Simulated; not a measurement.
Problem. Coulomb parameter of the 4d shell of neutral niobium in the model configuration [Kr] 4d4 5s1, as a second difference U = [E(n + 0.25) + E(n - 0.25) - 2 E(n)] / (0.25)^2 with all orbitals relaxed. "Bare": the charge of the atom changes with n. "Screened": the 5s shell takes up the change at fixed total charge, which measures U(4d,4d) + U(5s,5s) - 2 U(4d,5s). All-electron calculation, Dirac Kohn-Sham, PBE, spin-unpolarised, spherical densities, point nucleus; open shells are shared between the two j in proportion to 2j + 1. Program: a radial shooting solver on a logarithmic mesh with Libxc functionals. Estimate both.

Solution. U(bare) = 7.026 eV, U(screened by 5s) = 0.752 eV. The step up makes a negative ion, whose loosely bound charge lowers the bare value.

Timing: 5 timed runs behind this needed 0.14 to 0.15 s of wall time each (median 0.15 s), on one thread (processor not recorded).
